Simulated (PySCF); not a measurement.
**Gas-phase XPS of Ga(SeMe2)H3, computed**

Species: Ga(SeMe2)H3, C2H9GaSe.
Cartesian coordinates in Å at the PBE0-D3(BJ)/def2-SVP level; atoms count from 1:
```xyz
13
C2H9GaSe angstrom
Ga     0.578    0.802   -1.875
Se     0.478    0.672    0.730
C      0.944   -1.201    0.915
C     -1.443    0.486    0.899
H      0.412   -1.784    0.151
H      0.696   -1.547    1.926
H      2.026   -1.277    0.749
H     -1.810   -0.219    0.141
H     -1.696    0.147    1.912
H     -1.877    1.478    0.719
H      2.143    0.706   -2.064
H     -0.140    2.197   -2.063
H     -0.280   -0.511   -2.117
```

Method used: PySCF, delta-SCF UKS SCAN, pcX-2 on the ionised atom, pcseg-1 elsewhere, spin-free X2C. Vertical ΔSCF values, vacuum level as zero.

Task: List the computed XPS lines with their assignment.

Result: 
| atom(s) | environment | level | binding energy (eV) | count |
| --- | --- | --- | --- | --- |
| C3/C4 | carbon bonded to Se and 3 H | C 1s | 291.55 | 2 |

Task: Which photon wavelength matches the C 1s of C3/C4 threshold?

Result: λ = hc/E = 12398.42 eV Å / 291.55 eV = 42.526 Å.

One atom of each set of topologically equivalent atoms was ionised and stands for the set; in this conformer not all members are related by symmetry, and their own values weren't computed. No level of gallium or selenium is listed. Geometry: PBE0-D3(BJ)/def2-SVP; no solvent, vibrations or thermal averaging.

Run time: the PySCF run behind this (13 atoms in its input) took 27 s of wall time on one thread of Intel Xeon at 2.5 GHz, with a peak memory of 0.36 GiB. The host was shared with other jobs.
